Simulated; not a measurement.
Correlation energies of CH₈OSi₂ (`[SiH3]CO[SiH3]`) by basis set

```xyz
12

Si   -0.8767   -0.0950   -1.9428
C     0.1662    0.4103   -0.4502
O    -0.1300   -0.4607    0.6321
Si    0.6112   -0.2880    2.0918
H    -0.5568   -1.4912   -2.3346
H    -0.5637    0.8196   -3.0749
H    -2.3202    0.0090   -1.6103
H     1.2333    0.3643   -0.7101
H    -0.0489    1.4549   -0.1836
H     2.0872   -0.4306    1.9493
H     0.0683   -1.3505    2.9683
H     0.3301    1.0579    2.6652
```

Total charge 0; spin multiplicity 1. The structure was optimised at the PBE0-D4/def2-TZVP level. It is one conformer, not always the lowest. Frozen core, restricted reference. CBS rows extrapolate triple and quadruple zeta; past MP2 they add the triple-zeta difference.

```tsv
basis	HF (Eh)	MP2 corr.	CCSD corr.	(T)	CCSD(T) total
def2-SVP	-694.99383	-0.52989	-0.59128	-0.01438	-695.59949
def2-TZVPP	-695.34369	-0.66637	-0.72201	-0.02487	-696.09057
def2-QZVPP	-695.36800	-0.71525	–	–	–
CBS(def2)	-695.37135	-0.75145	-0.80708	as TZ	-696.20330
```

Wall-clock times of runs on this molecule (12 atoms): PBE0-D4/def2-SVP single point, 0.75 s; CCSD(T)/def2-SVP single point, 2.9 s; MP2/def2-QZVPP single point, 19 s; PBE0-D4/def2-TZVP vibrational analysis, 1.8 min. They ran on 4 threads of Arm Neoverse V2. The hosts were shared, so the times are rough. The program was a development build.
